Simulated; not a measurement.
Two structures, one formula

The two ends of one reaction step of CH₆GaNO, singlet (PBE0-D4/def2-TZVP).

A:

Ga1  (-0.400, -0.792, -0.426)
N2  (-0.243, 1.401, -0.784)
O3  (-1.298, -1.023, -1.818)
H4  (-0.792, 1.250, -1.632)
C5  (0.563, -1.130, 1.226)
H6  (-0.735, 2.050, -0.180)
H7  (0.649, 1.812, -1.033)
H8  (0.532, -2.188, 1.486)
H9  (0.118, -0.555, 2.041)
H10  (1.605, -0.824, 1.120)
(Å)

B:

```
10
angstrom
Ga -0.2275 -0.0387 -0.2393
N 0.1295 1.7102 -0.5842
O -1.4739 -0.8168 -1.2698
H -1.8663 -0.2390 -1.9262
C 0.6232 -1.1179 1.1410
H -0.3276 2.2594 -1.2913
H 0.8022 2.2514 -0.0694
H 0.8456 -2.1126 0.7519
H -0.0522 -1.2355 1.9911
H 1.5472 -0.6604 1.4962
```

Program: an electronic-structure code. Basis: def2-TZVPP. Cores are frozen in the correlated methods. Filled d shells of the heavier atoms are correlated. The def2 sets are not built for correlating such inner shells, so the correlated values are less sure here. B3LYP uses VWN-RPA correlation.

Problem. Which structure is lower at CCSD(T), and by how much? (To be estimated.)

Solution. By the calculation: B, by 36.99 kcal/mol (electronic energy, against the other). By their contacts, A is CH₆GaNO ([CH3][Ga]([NH3])[O]) and B is CH₆GaNO ([CH3][Ga]([NH2])[OH]).

All methods give the same order:

| method | E(B) − E(A) (kcal/mol) |
| --- | --- |
| SPW92 | -32.42 |
| PBE-D4 | -30.18 |
| BLYP-D4 | -29.19 |
| r2SCAN-D4 | -34.59 |
| B97M-V | -34.09 |
| PBE0-D4 | -37.04 |
| B3LYP-D4 | -35.05 |
| r2SCAN0-D4 | -39.70 |
| BHLYP-D4 | -42.18 |
| CAM-B3LYP-D4 | -38.34 |
| wB97X-V | -39.00 |
| wB97M-V | -38.20 |
| B2PLYP | -34.33 |
| PBE-QIDH | -38.89 |
| RPA on PBE | -34.45 |
| HF | -50.21 |
| MP2 | -35.01 |
| CCSD | -40.21 |
| CCSD(T) | -36.99 |

No T1 diagnostic of these runs exceeds 0.020.

Labels in which every atom is bracketed show which atoms are joined, not bond orders.

For scale, one of the runs: CCSD(T)/def2-TZVPP, 225 basis functions, launched by `dft run in.yaml --threads 4 --pin off --events-out ev --progress --plain --max-ram 9574MiB`. Hardware: 4 CPU threads of an Arm Neoverse V1, shared host. Wall time 2.3 min; peak host memory 3.8 GiB.
